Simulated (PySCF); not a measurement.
A mixed set of molecules. Theory: TDDFT wB97X-D/def2-SVPD, vertical, gas phase, core orbitals frozen in the response in PySCF 2.14.0, density-fitted response routines. Geometries: PBE0-D3(BJ)/def2-SVP; one conformer of each isolated species. Triplets are in the Tamm–Dancoff approximation. Atoms past krypton carry core potentials; spin–orbit coupling is left out.

Question: Rank by computed lowest singlet excitation energy, lowest first.
A. `[H][Re](=[O])(=[O])=[O]`
B. `C=CCN([SiH3])[SiH3]`
C. `O=BB=O`
D. `[SiH3]N([SiH3])C1CC1`
E. `COC(=O)c1ccco1`
F. `COC1=CC(=O)OC=C1`
G. `c1(ccccn1)P(C)C`

Answer: A (4.53 eV), G (4.80 eV), F (4.92 eV), E (5.39 eV), B (6.05 eV), D (6.42 eV), C (6.70 eV).

| SMILES | S1 (eV) | gap (eV) | LUMO (eV) | f (S1) | HOMO (eV) | T1 (eV) | S1 mainly |
| --- | --- | --- | --- | --- | --- | --- | --- |
| [H][Re](=[O])(=[O])=[O] | 4.53 | 10.38 | -1.81 | 0.000 | -12.19 | 4.13 | H→L/L+1 (≥60%) |
| CP(C)c1ccccn1 | 4.80 | 8.92 | 0.82 | 0.058 | -8.10 | 4.04 | H→L (54%) |
| COc1ccoc(=O)c1 | 4.92 | 9.09 | 0.37 | 0.112 | -8.72 | – | H→L (97%) |
| COC(=O)c1ccco1 | 5.39 | 9.36 | 0.45 | 0.350 | -8.91 | 3.57 | H→L (86%) |
| C=CCN([SiH3])[SiH3] | 6.05 | 10.43 | 1.55 | 0.017 | -8.88 | 4.49 | H→L (89%) |
| [SiH3]N([SiH3])C1CC1 | 6.42 | 10.90 | 2.00 | 0.002 | -8.90 | 6.18 | H→L (68%) |
| O=BB=O | 6.70 | 12.34 | -0.65 | 0.000 | -13.00 | 5.82 | H-1/H→L/L+1 (≥92%) |

H and L stand for HOMO and LUMO; a dash means that no computed state gives the value. A slash joins orbitals within 0.01 eV of each other, whose weights are summed (≥ marks a lower bound).

- `[H][Re](=[O])(=[O])=[O]`: for S1 the Löwdin share of rhenium is 5% in HOMO and 53% in LUMO (ligand-to-metal charge transfer by this measure).
- `CP(C)c1ccccn1`: Löwdin shares by element: HOMO phosphorus 51%, carbon 25% or more (atoms not listed hold the other 25%); LUMO carbon 50% or more, nitrogen 21% (atoms not listed hold the other 29%).
- `COc1ccoc(=O)c1`: Löwdin shares by element: HOMO carbon 51% or more, oxygen 20% or more (atoms not listed hold the other 29%); LUMO carbon 54% or more, oxygen 12% or more (atoms not listed hold the other 34%).
- `COC(=O)c1ccco1`: Löwdin shares by element: HOMO carbon 77% or more (atoms not listed hold the other 23%); LUMO carbon 45% or more, oxygen 15% or more (atoms not listed hold the other 40%).
- `C=CCN([SiH3])[SiH3]`: Löwdin shares by element: HOMO nitrogen 49%, silicon 16%, carbon 6% or more (atoms not listed hold the other 29%); LUMO carbon 42% or more, silicon 18% (atoms not listed hold the other 40%).
- `[SiH3]N([SiH3])C1CC1`: Löwdin shares by element: HOMO nitrogen 48%, silicon 16%, carbon 7% or more (atoms not listed hold the other 29%); LUMO silicon 51%, hydrogen 10% or more (atoms not listed hold the other 39%).
- `O=BB=O`: Löwdin shares by element: HOMO (one of a set within 0.03 eV) oxygen 75%, boron 25%; LUMO (one of a set within 0.03 eV) boron 66%, oxygen 34%.

Timing: 7 timed runs behind this (TDDFT wB97X-D/def2-SVPD; inputs of 4 to 19 atoms) took 15 s to 6.9 min of wall time each (median 2.1 min), on one thread of Intel Xeon Platinum 8259CL (where recorded). Some hosts were shared, so the times are rough.
